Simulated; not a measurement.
Reactions of ClGaH₄N₂ (`[NH2][Ga]([NH2])[Cl]`).

Program: an electronic-structure code. Geometries: PBE0-D4/def2-TZVP. ΔE: electronic, gas phase. CCSD(T)/CBS is the MP2 limit (def2-TZVPP, def2-QZVPP) plus CCSD(T) − MP2 in def2-TZVPP, frozen cores. This one scheme is used for every species. def2 core potentials past Kr. For Br, Cd, Ga, Ge, K, Ti outer-core shells are correlated without core-valence functions, which leaves a few kJ/mol of doubt a bond. Scalar relativity is left out up to krypton. Each species was taken in one conformer, which may not be the lowest.

```json
{"reaction": "`[NH2][Ga]([NH2])[Cl]` + `CNC` → `C[N](C)[Ga]([NH2])[NH2]` + HCl", "CCSD(T)/CBS(def2) (kJ/mol)": "92"}
{"reaction": "`[NH2][Ga]([NH2])[Cl]` + `CO[Si](S)(Cl)Cl` → `[NH2][Ga]([NH2])[SH]` + `CO[Si](Cl)(Cl)Cl`", "CCSD(T)/CBS(def2) (kJ/mol)": "-3"}
{"reaction": "`[NH2][Ga]([NH2])[Cl]` + `[NH2][Ti]([NH2])([Cl])[Cl]` → `[NH2][Ga]([Cl])[Cl]` + `[NH2][Ti]([NH2])([NH2])[Cl]`", "CCSD(T)/CBS(def2) (kJ/mol)": "?"}
{"reaction": "`[NH2][Ga]([NH2])[Cl]` + `OB(Cl)O[SiH3]` → `[NH2][Ga]([Cl])[O][SiH3]` + `NB(O)Cl`", "CCSD(T)/CBS(def2) (kJ/mol)": "-14"}
{"reaction": "`[NH2][Ga]([NH2])[Cl]` + `C[CH2][GaH][Cl]` → `[NH2][Ga]([Cl])[Cl]` + `C[CH2][GaH][NH2]`", "CCSD(T)/CBS(def2) (kJ/mol)": "3"}
{"reaction": "`[NH2][Ga]([NH2])[Cl]` + `[NH2][Cd][Cl]` → `[NH2][Ga]([NH2])[NH2]` + `[Cl][Cd][Cl]`", "CCSD(T)/CBS(def2) (kJ/mol)": "-35"}
{"reaction": "`[NH2][Ga]([NH2])[Cl]` + `C[O][K]` → `C[O][Ga]([NH2])[NH2]` + `[Cl][K]`", "CCSD(T)/CBS(def2) (kJ/mol)": "-75"}
{"reaction": "`[NH2][Ga]([NH2])[Cl]` + `[NH2][Cd][Br]` → `[NH2][Ga]([Cl])[Br]` + `[NH2][Cd][NH2]`", "CCSD(T)/CBS(def2) (kJ/mol)": "?"}
{"reaction": "`[NH2][Ga]([NH2])[Cl]` + `CC(C)O[SiH3]` → `[NH2][Ga]([Cl])[O][SiH3]` + `CC(C)N`", "CCSD(T)/CBS(def2) (kJ/mol)": "?"}
{"reaction": "`[NH2][Ga]([NH2])[Cl]` + `[CH3][Ge][Br]` → `[NH2][Ga]([Cl])[Br]` + `[CH3][Ge][NH2]`", "CCSD(T)/CBS(def2) (kJ/mol)": "-26"}
```

Question: Fill in the missing values. (Estimate.)

Answer: The calculation gave: `[NH2][Ga]([NH2])[Cl]` + `[NH2][Ti]([NH2])([Cl])[Cl]` → `[NH2][Ga]([Cl])[Cl]` + `[NH2][Ti]([NH2])([NH2])[Cl]`: +9.7 kJ/mol; `[NH2][Ga]([NH2])[Cl]` + `[NH2][Cd][Br]` → `[NH2][Ga]([Cl])[Br]` + `[NH2][Cd][NH2]`: +70.4 kJ/mol; `[NH2][Ga]([NH2])[Cl]` + `CC(C)O[SiH3]` → `[NH2][Ga]([Cl])[O][SiH3]` + `CC(C)N`: -39.5 kJ/mol.

Largest T1 diagnostic: 0.025, for `[NH2][Ti]([NH2])([Cl])[Cl]`.

Wall-clock times of runs on species here (2 to 16 atoms): PBE0-D4/def2-TZVPP single point (28 runs), 0.2 to 24 s each on 2 to 4 threads, plus one NVIDIA H100 GPU for 2 of the runs; MP2/def2-QZVPP single point (24 runs), 4.9 to 92 s each on 2 to 4 threads, plus one NVIDIA H100 GPU for 4 of the runs; PBE0-D4/def2-TZVP relaxation (28 runs), 0.65 s to 9 min each on 2 to 4 threads, plus one NVIDIA H100 GPU for 4 of the runs; PBE0-D4/def2-TZVP vibrational analysis (26 runs), 1.5 s to 8.5 min each on 2 to 4 threads, plus one NVIDIA H100 GPU for 2 of the runs. They ran on various AMD EPYC, Arm Neoverse and Intel Xeon processors (where recorded). Some hosts and some GPUs were shared, so the times are rough. The program was a development build.
